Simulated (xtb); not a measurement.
H2Cl4Ga2, singlet, at the geometry of the source list (GFN-xTB shapes and energies of metal compounds can be far from the true ones); GFN2-xTB with ALPB(benzene) (xtb 6.7.1).

The xtb input:
```
$ xtb mol.xyz --gfn 2 --alpb benzene --json

# file mol.xyz
8

Ga     1.33180000     0.00000000    -0.00000000
Ga    -1.33180000     0.00000000     0.00000000
H      0.00000000     1.28520000    -0.00000000
Cl     2.20760000    -0.00000000     1.86910000
Cl     2.20760000    -0.00000000    -1.86910000
H      0.00000000    -1.28520000    -0.00000000
Cl    -2.20760000    -0.00000000     1.86910000
Cl    -2.20760000    -0.00000000    -1.86910000
```

What the program printed (banner, timings and long lists left out):

```
   ID    Z sym.   atoms
    1   31 Ga     1, 2
    2    1 H      3, 6
    3   17 Cl     4, 5, 7, 8

           -------------------------------------------------
          |                Calculation Setup                |
           -------------------------------------------------

molecular fragmentation (1/2 indicates fragments):
11111112
# atoms in fragment 1/2:     7     1
 fragment masses (1/2) :      247.82       35.45
CMA distance (Bohr)    :   6.248
constraining FC (au)   :  0.0500

           -------------------------------------------------
          |                 G F N 2 - x T B                 |
           -------------------------------------------------

      * Solvation model:               ALPB
        Solvent                        benzene
        Parameter file                 internal GFN2-xTB/ALPB
        Dielectric constant                7.0000E+00
        Reference state                gsolv [1 M gas/solution]
        Free energy shift                  4.6744E-03 Eh       2.9333E+00 kcal/mol
        Temperature                        2.9815E+02 K
        Density                            8.6700E-01 kg/L
        Solvent mass                       7.8110E+01 g/mol
        Interaction kernel             P16
        Born radius scaling (c1)           1.6914E+00
        Born radii integrator          GBOBC
        Born offset                        0.0000E+00 a0       0.0000E+00 AA
        H-bond correction              false
        Ion screening                  false
        Surface tension                    1.0000E-05 Eh       1.5569E+01 dyn/cm
        Grid points                               230 per atom

          ...................................................
          :                      SETUP                      :
          :.................................................:
          :  # basis functions                  62          :
          :  # atomic orbitals                  56          :
          :  # shells                           20          :
          :  # electrons                        36          :
          :  max. iterations                   250          :
          :  Hamiltonian                  GFN2-xTB          :
          :  restarted?                      false          :
          :  GBSA solvation                   true          :
          :  PC potential                    false          :
          :  electronic temp.          300.0000000     K    :
          :  accuracy                    1.0000000          :
          :  -> integral cutoff          0.2500000E+02      :
          :  -> integral neglect         0.1000000E-07      :
          :  -> SCF convergence          0.1000000E-05 Eh   :
          :  -> wf. convergence          0.1000000E-03 e    :
          :  Broyden damping             0.4000000          :
          :  net charge                          0          :
          :  unpaired electrons                  0          :
          ...................................................

 iter      E             dE          RMSdq      gap      omega  full diag
   1    -21.8218559 -0.218219E+02  0.172E+01    4.38       0.0  T
   2    -21.9096463 -0.877904E-01  0.122E+01    3.74       1.0  T
   3    -21.9132579 -0.361157E-02  0.303E+00    3.52       1.0  T
   4    -21.9138241 -0.566243E-03  0.100E+00    3.50       1.0  T
   5    -21.9140583 -0.234219E-03  0.929E-01    3.53       1.0  T
   6    -21.9140613 -0.296324E-05  0.117E-01    3.53       1.0  T
   7    -21.9140835 -0.222256E-04  0.530E-02    3.54       1.0  T
   8    -21.9140838 -0.318850E-06  0.419E-02    3.54       1.0  T
   9    -21.9140857 -0.185453E-05  0.322E-03    3.54      11.0  T
  10    -21.9140857 -0.125201E-07  0.193E-03    3.54      18.4  T
  11    -21.9140857 -0.575431E-08  0.532E-04    3.54      66.5  T
  12    -21.9140857 -0.509566E-09  0.290E-04    3.54     122.1  T

   *** convergence criteria satisfied after 12 iterations ***

[...]
         :: total energy             -21.892595725131 Eh    ::
[...]
        16        2.0000           -0.4606952             -12.5362
        17        2.0000           -0.4543530             -12.3636
        18        2.0000           -0.4519106             -12.2971 (HOMO)
        19                         -0.3217620              -8.7556 (LUMO)
        20                         -0.1549435              -4.2162
        21                         -0.1361492              -3.7048
        22                         -0.1169288              -3.1818
        23                         -0.1032073              -2.8084
        24                         -0.0764744              -2.0810
        25                         -0.0363960              -0.9904
        26                         -0.0176400              -0.4800
        27                         -0.0175412              -0.4773
        28                         -0.0136243              -0.3707
        29                         -0.0112921              -0.3073
       ...                                ...                  ...
        56                          2.6523121              72.1731
      -------------------------------------------------------------
                  HL-Gap            0.1301486 Eh            3.5415 eV
             Fermi-level           -0.3868363 Eh          -10.5264 eV

     #   Z          covCN         q      C6AA      α(0)
     1  31 Ga       3.645    -0.010   219.060    33.191
     2  31 Ga       3.645    -0.010   219.060    33.191
     3   1 H        1.200    -0.038     3.781     3.036
     4  17 Cl       0.793     0.024    98.360    15.171
     5  17 Cl       0.793     0.024    98.360    15.171
     6   1 H        1.200    -0.038     3.781     3.036
     7  17 Cl       0.793     0.024    98.360    15.171
     8  17 Cl       0.793     0.024    98.360    15.171

 Mol. C6AA /au·bohr⁶  :       5220.651383
 Mol. C8AA /au·bohr⁸  :     331917.525042
 Mol. α(0) /au        :        133.140529

Wiberg/Mayer (AO) data.
largest (>0.10) Wiberg bond orders for each atom

 ---------------------------------------------------------------------------
     #   Z sym  total        # sym  WBO       # sym  WBO       # sym  WBO
 ---------------------------------------------------------------------------
     1  31 Ga   3.862 --     5 Cl   1.362     4 Cl   1.362     3 H    0.389
                             6 H    0.389     2 Ga   0.243
     2  31 Ga   3.862 --     7 Cl   1.362     8 Cl   1.362     6 H    0.389
                             3 H    0.389     1 Ga   0.243
     3   1 H    0.999 --     2 Ga   0.389     1 Ga   0.389     6 H    0.102
     4  17 Cl   1.643 --     1 Ga   1.362     5 Cl   0.128
     5  17 Cl   1.643 --     1 Ga   1.362     4 Cl   0.128
     6   1 H    0.999 --     2 Ga   0.389     1 Ga   0.389     3 H    0.102
     7  17 Cl   1.643 --     2 Ga   1.362     8 Cl   0.128
     8  17 Cl   1.643 --     2 Ga   1.362     7 Cl   0.128
 ---------------------------------------------------------------------------

Topologies differ in total number of bonds
Writing topology from bond orders to xtbtopo.mol

molecular dipole:
                 x           y           z       tot (Debye)
 q only:        0.000      -0.000       0.000
   full:        0.000      -0.000       0.000       0.000
molecular quadrupole (traceless):
                xx          xy          yy          xz          yz          zz
 q only:        1.164       0.000      -1.811       0.000       0.000       0.647
  q+dip:       -1.802       0.000      -0.170      -0.000      -0.000       1.971
   full:       -0.433      -0.000       3.456      -0.000      -0.000      -3.023

           -------------------------------------------------
          | TOTAL ENERGY              -21.892595725131 Eh   |
          | GRADIENT NORM               0.001239378055 Eh/α |
          | HOMO-LUMO GAP               3.541522649399 eV   |
           -------------------------------------------------

normal termination of xtb
```
